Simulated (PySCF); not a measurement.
# Worked example: oscillator strength and radiative lifetime

In(H)(Cl)2(HOMe) (CH5Cl2InO), SMILES OC.[InH]([Cl])[Cl] (of its parts, which are bonded in the computed structure), neutral, multiplicity 1.

Geometry: PBE0-D3(BJ)/def2-SVP. The def2 effective core potentials stand for the cores of In; spin–orbit coupling is left out.

TDDFT-PBE/def2-SVPD (PySCF) puts the first singlet state with f over 0.02 at 5.19 eV (vertical), with the transition dipole (0.058, 0.108, 0.436) in atomic units.

Problem. Find the oscillator strength, the wavelength and the radiative lifetime that this transition would have in vacuum if emission retraced absorption.

Solution. 
|μ|² = 0.2051 au, so |μ| = 1.15 D. ΔE = 5.19/27.211 = 0.1907 hartree. f = (2/3) ΔE |μ|² = 0.026 (the program prints 0.026).
λ = 1239.84/5.19 = 239 nm; ν = 41860 cm⁻¹.
Einstein's coefficient A = 0.6670 ν² f s⁻¹ (ν in cm⁻¹) = 3.0e7 s⁻¹, so τ = 1/A = 33 ns. This state is S1. The figure is the radiative limit of this one transition; relaxation, internal conversion, crossing to triplets and a medium change what is measured.
